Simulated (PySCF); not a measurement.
Positional isomers: cyclohexane boryl+boryl. Gas-phase values, no solvent. One relaxed conformer stands for each flexible species; it need not be the lowest. Strings in code marks are SMILES.

The numbers are results of PBE-D3(BJ)/def2-TZVP // B3LYP-D3(BJ)/def2-SVP in PySCF, not measurements. All candidates: neutral, multiplicity 1. Excitations are Tamm–Dancoff values on a coarser integration grid. The basis has no diffuse functions, so Rydberg states are missing or too high.

```yaml
HOMO: -6.76 eV
S1 excitation (TDA): 4.34 eV
T1 excitation (TDA): 4.08 eV
```

**Question.** Identify which member has these values.
A. `B[C@H]1CC[C@@H](B)CC1`
B. `BC1(B)CCCCC1`
C. `B[C@H]1CC[C@H](B)CC1`
D. `B[C@@H]1CCC[C@@H](B)C1`

**Answer.** D, `B[C@@H]1CCC[C@@H](B)C1`. The others give `B[C@H]1CC[C@H](B)CC1`: -6.88 eV, 4.72 eV, 4.34 eV; `BC1(B)CCCCC1`: -6.74 eV, 3.66 eV, 2.99 eV; `B[C@H]1CC[C@@H](B)CC1`: -6.78 eV, 4.57 eV, 4.23 eV
